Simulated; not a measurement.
Reactions of C2H9BN2 (`CNB(C)N`).

Program: an electronic-structure code. Geometries: PBE0-D4/def2-TZVP. ΔE: electronic, gas phase. CCSD(T)/CBS adds triple-zeta CCSD(T) − MP2 to the extrapolated MP2 energy (def2 sets, frozen cores). This one scheme is used for every species. def2 core potentials past Kr. For Br, Cd, Ge, Te outer-core shells are correlated without core-valence functions, which leaves a few kJ/mol of doubt a bond. Scalar relativity is left out up to krypton. One conformer a species, not always the lowest.

(1) Order these by ΔE at CCSD(T)/CBS, lowest first. (Best estimate.)
A. `CNB(C)N` + HBr → `CB(N)Br` + CH₃NH₂
B. `CNB(C)N` + `OB([SiH3])Cl` → `CB(N)B(O)Cl` + `CN[SiH3]`
C. `CNB(C)N` + `[CH3][AlH][CH]=N` → `CNB(C)C` + `N=[CH][AlH][NH2]`
D. `CNB(C)N` + `CB(O)O` → `CCB(O)O` + `CB(N)N`
E. `CNB(C)N` + `O[CH]([SiH3])[GeH3]` → `CNB(C)[SiH3]` + `N[CH](O)[GeH3]`
F. `CNB(C)N` + `[F][Cd][SH]` → `C[S][Cd][F]` + `CNBN`
G. `CNB(C)N` + `Cl[Si](Cl)(Cl)[TeH]` → `CB(N)[TeH]` + `CN[Si](Cl)(Cl)Cl`
H. `CNB(C)N` + `O[SiH2]O[SiH](O)O` → `CO[SiH](O)O[SiH2]O` + `CNBN`

Largest T1 diagnostic: 0.016, for `[F][Cd][SH]`.

Answers

(1) D (-9.7 kcal/mol), C (-4.1 kcal/mol), A (+0.3 kcal/mol), G (+4.4 kcal/mol), B (+10.4 kcal/mol), F (+15.3 kcal/mol), H (+22.6 kcal/mol), E (+36.5 kcal/mol).

Wall-clock times of runs on species here: PBE0-D4/def2-TZVP vibrational analysis (18 runs), 3.5 s to 4.5 min each. They ran on 2 to 8 threads of various AMD EPYC, Arm Neoverse and Intel Xeon processors (where recorded). Some shared hosts; development build.
